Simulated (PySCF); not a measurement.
**Ionising BiAt**

PBE0; Bi def2-SVP with ECP60, At def2-SVP with ECP60; scalar-relativistic core potentials (PySCF 2.14). Neutral (UKS): triplet (π ↑↑), Re = 2.881 Å, ωe = 148 cm⁻¹, De = 2.08 eV, HOMO -5.97 eV, LUMO -2.90 eV.

BiAt⁺ (UKS): doublet (π ↑), Re = 2.762 Å, ωe = 179 cm⁻¹. The energies at the minima are -477.16110 hartree for BiAt and -476.87003 for BiAt⁺.

(1) Work out the adiabatic ionisation energy, without and with harmonic zero-point energies (1 hartree = 27.2114 eV, 1 eV = 8065.5 cm⁻¹), and the change of the bond length.

Spin–orbit coupling is left out, which matters for elements this heavy, above all for dissociation energies. States were picked by a PBE0 search and need not be the measured ground states.

## Answers

(1) At PBE0: 0.29107 hartree = 7.920 eV between the minima; the zero-point term (179.0 − 148.0)/2 cm⁻¹ = +0.002 eV makes it 7.922 eV. Re changes by -11.9 pm against the neutral. The electron leaves a π orbital, and the shorter bond of the ion fits an antibonding orbital, or a change in how ionic the bond is.
